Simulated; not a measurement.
The numbers below are computed, except where a source is named.
Question: Coherent X-ray form factor from a spherical all-electron density. Code: a radial shooting solver on a logarithmic mesh with Libxc functionals. Model: Dirac Kohn-Sham, LDA (Slater exchange, Perdew-Wang correlation), spin-unpolarised, spherical densities, finite nucleus; Fermi nuclear charge, rms radius of each element as measured or else 0.836 A^(1/3) + 0.57 fm.

sin(theta)/lambda (1/angstrom),f0 (electrons)
0.05,81.889
0.1,78.961
0.15,75.070
0.2,70.932
0.25,66.908
0.3,63.114
0.4,56.259
0.5,50.352
0.6,45.331
0.8,37.410
1,31.320
1.25,25.317
1.5,20.861
2,15.730

The species is in the configuration that NIST lists as its ground one. Which atom or ion scatters so?

Answer: The polonium ion Po+, [Hg] 6p3. Extrapolating in s^2 from the first two rows gives f0(0) = 82.9, near the electron count 83; among species with that count, the fall with angle is slower the higher Z, and the table is that of Z = 84; from so few rows the species is fixed only to a neighbour or two.

The calculation behind this took 0.16 s (wall time) on one thread (processor not recorded).
